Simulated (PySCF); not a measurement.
C4H11Ge, charge +1, singlet, at a GFN2-xTB geometry of the parent state (a state made from the parent by changing its charge); PySCF with DF-PBE0/def2-SV(P).

The PySCF input:
```python
from pyscf import gto, scf, dft

mol = gto.M(
    atom='''
C    -2.64509331   -0.82276541   -0.81047347
C    -1.42095029   -0.01714804   -0.67035448
C    -1.68742994    1.30634504    0.03801803
C    -0.36712574   -0.84309364    0.10748349
Ge    1.38766062    0.04858949    0.28047059
H    -3.42863532   -0.74836609   -0.08099224
H    -2.68584290   -1.62846416   -1.51839678
H    -0.99803285    0.18557672   -1.66427522
H    -2.44732141    1.87474809   -0.49348440
H    -2.03392437    1.12874667    1.05412618
H    -0.77504129    1.90166158    0.08030528
H    -0.75677919   -1.07860124    1.09974964
H    -0.21655203   -1.79553859   -0.40591313
H     1.42513809    1.07730803    1.36588330
H     2.46336539   -0.94465778    0.59334479
H     1.77208197    0.73269508   -0.99344755
''',
    basis='def2-sv(p)',
    charge=1,
    verbose=4,
)

mf = dft.RKS(mol)
mf.xc = 'pbe0'
mf = mf.density_fit(auxbasis='def2-universal-jkfit')
mf.kernel()
```

**Question.** Write the output that PySCF gives for this input, abridged.

**Answer.** 
```
PySCF version 2.14.0

[INPUT] verbose = 4
[INPUT] num. atoms = 16
[INPUT] num. electrons = 66
[INPUT] charge = 1
[INPUT] spin (= nelec alpha-beta = 2S) = 0
[INPUT] symmetry False subgroup None
[INPUT] Mole.unit = angstrom
[INPUT] Symbol           X                Y                Z      unit          X                Y                Z       unit  Magmom
[INPUT]  1 C     -2.645093310000  -0.822765410000  -0.810473470000 AA   -4.998501929819  -1.554801289665  -1.531572889526 Bohr   0.0
[INPUT]  2 C     -1.420950290000  -0.017148040000  -0.670354480000 AA   -2.685206884721  -0.032405099173  -1.266786373575 Bohr   0.0
[INPUT]  3 C     -1.687429940000   1.306345040000   0.038018030000 AA   -3.188780440991   2.468634349784   0.071843664495 Bohr   0.0
[INPUT]  4 C     -0.367125740000  -0.843093640000   0.107483490000 AA   -0.693767101878  -1.593216076963   0.203114359012 Bohr   0.0
[INPUT]  5 Ge     1.387660620000   0.048589490000   0.280470590000 AA    2.622298525644   0.091820828632   0.530012601095 Bohr   0.0
[INPUT]  6 H     -3.428635320000  -0.748366090000  -0.080992240000 AA   -6.479181735810  -1.414206951012  -0.153053151815 Bohr   0.0
[INPUT]  7 H     -2.685842900000  -1.628464160000  -1.518396780000 AA   -5.075507494608  -3.077351266070  -2.869354062621 Bohr   0.0
[INPUT]  8 H     -0.998032850000   0.185576720000  -1.664275220000 AA   -1.886008749819   0.350689175895  -3.145024361700 Bohr   0.0
[INPUT]  9 H     -2.447321410000   1.874748090000  -0.493484400000 AA   -4.624767203684   3.542760442651  -0.932550362745 Bohr   0.0
[INPUT] 10 H     -2.033924370000   1.128746670000   1.054126180000 AA   -3.843560017379   2.133022070315   1.992009780934 Bohr   0.0
[INPUT] 11 H     -0.775041290000   1.901661580000   0.080305280000 AA   -1.464615773330   3.593619567808   0.151754985557 Bohr   0.0
[INPUT] 12 H     -0.756779190000  -1.078601240000   1.099749640000 AA   -1.430105405870  -2.038260941216   2.078225625189 Bohr   0.0
[INPUT] 13 H     -0.216552030000  -1.795538590000  -0.405913130000 AA   -0.409224028419  -3.393076181188  -0.767064646065 Bohr   0.0
[INPUT] 14 H      1.425138090000   1.077308030000   1.365883300000 AA    2.693120679786   2.035817128495   2.581145355117 Bohr   0.0
[INPUT] 15 H      2.463365390000  -0.944657780000   0.593344790000 AA    4.655085931832  -1.785144485640   1.121259150538 Bohr   0.0
[INPUT] 16 H      1.772081970000   0.732695080000  -0.993447550000 AA    3.348749593580   1.384593034016  -1.877343788620 Bohr   0.0

nuclear repulsion = 347.575977191733
number of shells = 58
number of NR pGTOs = 214
number of NR cGTOs = 110
basis = def2-sv(p)
ecp = {}

******** <class 'pyscf.df.df_jk.DFRKS'> ********
method = DFRKS
initial guess = minao
damping factor = 0
level_shift factor = 0
DIIS = <class 'pyscf.scf.diis.CDIIS'>
diis_start_cycle = 1
diis_space = 8
diis_damp = 0
SCF conv_tol = 1e-09
SCF conv_tol_grad = None
SCF max_cycles = 50
direct_scf = False
XC library pyscf.dft.libxc version 7.1.2
    S. Lehtola, C. Steigemann, M. J. T. Oliveira, and M. A. L. Marques,  SoftwareX 7, 1–5 (2018)
XC functionals = pbe0
    C. Adamo and V. Barone,  J. Chem. Phys. 110, 6158 (1999)
    M. Ernzerhof and G. E. Scuseria,  J. Chem. Phys. 110, 5029 (1999)
radial grids:
    Treutler-Ahlrichs [JCP 102, 346 (1995); DOI:10.1063/1.469408] (M4) radial grids

becke partition: Becke, JCP 88, 2547 (1988); DOI:10.1063/1.454033
pruning grids: <function nwchem_prune>
grids dens level: 3
symmetrized grids: False
atomic radii adjust function: <function treutler_atomic_radii_adjust>
small_rho_cutoff = 0
Set gradient conv threshold to 3.16228e-05
Initial guess from minao.
tot grids = 185000
******** <class 'pyscf.df.df.DF'> ********
auxbasis = def2-universal-jkfit
init E= -2234.70245624903
  HOMO = -0.346668717348966  LUMO = -0.190850528149602  gap/eV = 4.24003
cycle= 1 E= -2234.75620528431  delta_E= -0.0537  |g|= 0.493  |ddm|= 3.64
  HOMO = -0.474681817918279  LUMO = -0.440930735061843  gap/eV = 0.91841
cycle= 2 E= -2234.59183690628  delta_E= 0.164  |g|= 0.89  |ddm|= 1.34
  HOMO = -0.50866409485737  LUMO = -0.360609146590943  gap/eV = 4.02878
cycle= 3 E= -2234.80175952327  delta_E= -0.21  |g|= 0.23  |ddm|= 0.981
  HOMO = -0.493471412470982  LUMO = -0.371030817159848  gap/eV = 3.33178
cycle= 4 E= -2234.8147756435  delta_E= -0.013  |g|= 0.0297  |ddm|= 0.253
  HOMO = -0.49084736606392  LUMO = -0.369768256610968  gap/eV = 3.29473
cycle= 5 E= -2234.81491630892  delta_E= -0.000141  |g|= 0.0141  |ddm|= 0.0409
  HOMO = -0.492142722393888  LUMO = -0.367187318269623  gap/eV = 3.40021
cycle= 6 E= -2234.81497515605  delta_E= -5.88e-05  |g|= 0.00328  |ddm|= 0.0186
  HOMO = -0.492345611704768  LUMO = -0.367605507258203  gap/eV = 3.39435
cycle= 7 E= -2234.81497823358  delta_E= -3.08e-06  |g|= 0.000544  |ddm|= 0.00453
  HOMO = -0.492321118031051  LUMO = -0.367619132403313  gap/eV = 3.39331
cycle= 8 E= -2234.81497835307  delta_E= -1.19e-07  |g|= 0.000237  |ddm|= 0.000988
  HOMO = -0.492303827554566  LUMO = -0.367621433952797  gap/eV = 3.39278
cycle= 9 E= -2234.81497837054  delta_E= -1.75e-08  |g|= 6.09e-05  |ddm|= 0.000344
  HOMO = -0.492301406063453  LUMO = -0.367628902550468  gap/eV = 3.39251
cycle= 10 E= -2234.81497837219  delta_E= -1.65e-09  |g|= 1.67e-05  |ddm|= 0.000109
  HOMO = -0.492299268357361  LUMO = -0.367631523664265  gap/eV = 3.39238
cycle= 11 E= -2234.8149783723  delta_E= -1.15e-10  |g|= 8.94e-06  |ddm|= 4.52e-05
  HOMO = -0.492300132341596  LUMO = -0.367628752192638  gap/eV = 3.39248
Extra cycle  E= -2234.81497837228  delta_E= 1.68e-11  |g|= 1.26e-05  |ddm|= 2.33e-05
converged SCF energy = -2234.81497837228
```
